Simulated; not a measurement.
Species: Ta2+. Configuration: [Xe] 4f14 5d3 (the NIST ground configuration). All-electron calculation, scalar-relativistic Kohn-Sham, BP86, spin-polarised, spherical densities, finite nucleus; open shells are filled with parallel spins first (spin-orbit coupling, left out, can overturn this in heavy ions); Fermi nuclear charge, rms radius 5.3507 fm. Program: a radial shooting solver on a logarithmic mesh with Libxc functionals.

Local quantities along the radius. ELF = 1/(1 + alpha^2) is the electron localisation function; alpha = (tau - tau_W)/tau_unif compares the Pauli kinetic energy density with that of the uniform gas (summed over spins); -r V(r) is the screened charge that the Kohn-Sham potential of spin up presents (atomic units); r v_xc is r times the local exchange-correlation potential of spin up (hartree bohr); 4 pi r^2 rho is in e/bohr. tau is taken from the large components.

r (bohr)	ELF	alpha	-r V(r)	r v_xc	4 pi r^2 rho
0.001664	0.999	0.02656	72.30	-0.1699	15.56
0.002219	0.999	0.03004	72.04	-0.2002	23.35
0.002983	0.999	0.03588	71.69	-0.2390	34.42
0.003979	0.998	0.04540	71.24	-0.2841	48.40
0.00535	0.996	0.06274	70.64	-0.3368	65.32
0.007135	0.991	0.09492	69.86	-0.3916	81.99
0.009593	0.974	0.1645	68.84	-0.4464	95.13
0.01279	0.907	0.3198	67.56	-0.4915	99.65
0.0172	0.679	0.6879	65.90	-0.5244	94.94
0.02294	0.387	1.258	63.89	-0.5482	88.56
0.03085	0.359	1.336	61.33	-0.5974	94.17
0.04147	0.597	0.8217	58.27	-0.7411	116.5
0.05531	0.742	0.5894	54.70	-0.8667	133.7
0.07437	0.604	0.8104	50.38	-0.9068	122.0
0.09919	0.348	1.367	45.57	-0.9000	103.1
0.1334	0.531	0.9392	40.19	-1.078	114.1
0.1779	0.726	0.6139	34.59	-1.231	118.3
0.2391	0.439	1.131	28.59	-1.137	78.70
0.3189	0.318	1.465	22.79	-1.141	62.06
0.4288	0.689	0.6715	17.15	-1.423	73.50
0.5719	0.634	0.7598	12.37	-1.402	54.41
0.769	0.359	1.337	8.654	-1.205	27.19
1.026	0.448	1.110	6.180	-1.180	16.55
1.379	0.605	0.8076	4.502	-1.163	9.872
1.854	0.438	1.133	3.498	-1.018	4.116
2.473	0.208	1.952	2.961	-0.8212	1.340
3.324	0.072	3.603	2.618	-0.5912	0.3343
4.434	0.011	9.615	2.330	-0.3270	0.05219
5.961	0.000	49.02	2.240	-0.2397	0.003291

On this mesh the ELF has minima near r = 0.027, 0.099, 0.28, 0.89 bohr, which separate the shells, and maxima near 0.055 (0.74), 0.18 (0.73), 0.50 (0.71), 1.4 (0.61).

Cost: the run behind this took 0.33 s (wall time) on one thread (processor not recorded).
